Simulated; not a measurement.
Someone proposes this structure and relaxes it. C2H10OSi2 (intended: SMILES C[C@@H]([SiH3])[SiH2]O), flat 2D drawing with 0.05 A of noise.

```xyz
15

C      0.0038    -1.2331    -0.0133
C     -0.3204     0.4203     0.0899
Si    -2.0486     0.1054     0.0293
Si     1.3277     0.9152     0.0231
O      3.0224     1.1681     0.1366
H     -1.1149    -1.6049    -0.0561
H      1.0981    -1.1599    -0.0095
H      0.1474    -2.3287    -0.0036
H     -0.6123     1.6050    -0.0515
H     -2.4681     1.5253    -0.0350
H     -1.9927    -1.4225    -0.0313
H     -3.4359    -0.2390    -0.0293
H      1.7821    -0.5462     0.1148
H      0.9756     2.2822    -0.0604
H      3.6360     0.5128    -0.1035
```
Charge 0, spin multiplicity 1.

### Question
Does this structure survive relaxation with B3LYP (VWN5)/def2-TZVP, restricted, and what comes out?

### Answer
After 34 energy evaluations the energy has fallen by 406.8 kcal/mol and the intended bonds are there. The end point (C1): minimum.

Final geometry:
```xyz
15

C      0.1542    -1.4304    -0.5982
C     -0.2066     0.0659    -0.4450
Si    -1.9468     0.2876     0.2531
Si     1.0999     1.0160     0.5140
O      2.6045     0.8794    -0.1690
H      0.2061    -1.9307     0.3727
H      1.1224    -1.5600    -1.0886
H     -0.5843    -1.9672    -1.1993
H     -0.2322     0.5304    -1.4404
H     -2.3057     1.7237     0.3568
H     -2.0492    -0.3227     1.6027
H     -2.9334    -0.3838    -0.6309
H      1.1398     0.5111     1.9133
H      0.7862     2.4614     0.5024
H      3.1452     0.1193     0.0566
```

Another start of this set ends 0.23 kcal/mol lower at this level (same bonds; that end against this one: another conformation, O–Si–C–Si torsions 52° against 177°; C1). Bonds are judged by distance (1.2 times the sum of covalent radii, 1.32 for bridging hydrogen, 1.5 where pieces are held stiffly; atoms across a flat four-ring of two O, N, S or halogen bridges, and doubly bridged s-block atoms, are not joined).
